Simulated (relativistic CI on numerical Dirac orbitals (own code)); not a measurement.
Computed by Dirac-Coulomb-Breit CI, KLI orbitals optimised for each configuration, QED by a radiative potential, unscaled Slater integrals (own radial code, finite nucleus).

Configurations in the expansion (outside the closed core [Ne]): 3s2.3p6.3d6, 3s2.3p5.3d7, 3s2.3p4.3d8, 3s.3p6.3d7, 3p6.3d8, 3s2.3p6.3d5.4s, 3s.3p5.3d8, 3s2.3p6.3d5.4p, 3s2.3p6.3d5.4d, 3s2.3p4.3d7.4s, 3s2.3p5.3d6.4s, 3s2.3p6.3d5.4f, 3s2.3p6.3d4.4s2, 3s2.3p4.3d7.4p, 3s2.3p5.3d6.4p, 3s2.3p6.3d4.4s.4p, 3s2.3p4.3d7.4d, 3s2.3p6.3d5.5s, 3s2.3p5.3d5.4s2, 3s2.3p5.3d6.4d, 3s.3p6.3d6.4s, 3s2.3p6.3d5.6s, 3s.3p6.3d5.4s2, 3p6.3d7.4s, 3p6.3d7.4p, 3p6.3d6.4s2. Levels of other configurations are missing.

At this charge energies of transitions that change n are usually good to better than 1 %, and those within a shell (Δn = 0) to a few per cent.

Outline of the computed level scheme of Mc XCII. Lowest level of each configuration: 3s2.3p6.3d6 3F_4 at 0.00 eV; 3s2.3p5.3d7 5G°_6 at 1133.37 eV.

Some strong electric-dipole decays among the lowest 45 levels: 3s2.3p5.3d7 3D°_3 → 3s2.3p6.3d6 3F_4 (1.6e+13 s⁻¹); 3s2.3p5.3d7 3F°_4 → 3s2.3p6.3d6 3F_4 (1.3e+13 s⁻¹); 3s2.3p5.3d7 3P°_1 → 3s2.3p6.3d6 3P_2 (1.1e+13 s⁻¹); 3s2.3p5.3d7 3P°_2 → 3s2.3p6.3d6 3P_2 (6.9e+12 s⁻¹); 3s2.3p5.3d7 3P°_1 → 3s2.3p6.3d6 3P_0 (6.9e+12 s⁻¹); 3s2.3p5.3d7 1P°_1 → 3s2.3p6.3d6 3P_2 (5.7e+12 s⁻¹); 3s2.3p5.3d7 3D°_3 → 3s2.3p6.3d6 3P_2 (4.1e+12 s⁻¹); 3s2.3p5.3d7 3G°_5 → 3s2.3p6.3d6 3F_4 (2.3e+12 s⁻¹).

LS names give the leading component of a level, which can be under half, so a name can repeat, a term be missing and a line seem to break the LS rules.

The calculation behind this needed 21 s on one thread (processor not recorded).
